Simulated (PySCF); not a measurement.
## AtF: from constants to spectrum

RHF-CCSD(T) constants of AtF, ¹Σ⁺ (singlet), closed shell (At def2-SVP with ECP60, F def2-SVP; scalar-relativistic core potentials (PySCF 2.14); masses 209.9871 and 18.9984 u):

| Quantity | Value |
| --- | --- |
| ωe | 556.7 cm⁻¹ |
| ωexe | 3.11 cm⁻¹ |
| Be | 0.22856 cm⁻¹ |
| αe | 0.00147 cm⁻¹ |
| De to At + F | 2.18 eV |

Task: What force constant and bond length do these constants imply?

Result: Reduced mass μred = 17.422 u; k = 5.8918×10⁻⁷·μred·ωe² (u, cm⁻¹, mdyn/Å) = 3.18 mdyn/Å; Re = √(16.8576/(μred·Be)) (u, cm⁻¹, Å) = 2.058 Å.

Task: Estimate the centrifugal constant D from the Kratzer relation and find the Dunham coefficient a1.

Result: D = 4Be³/ωe² = 1.54e-07 cm⁻¹; a1 = −1 − αeωe/(6Be²) = -3.61.

Correlated steps freeze 5 core orbitals. Correlated levels converge slowly with the basis: in double zeta they bind strong bonds too weakly, by up to about 1 eV, and carry superposition errors of some tenths. These are scalar-relativistic numbers at best; spin–orbit coupling would shift them, the dissociation energy most. Where the molecule has an RHF reference, its open-shell atoms are computed with UHF.
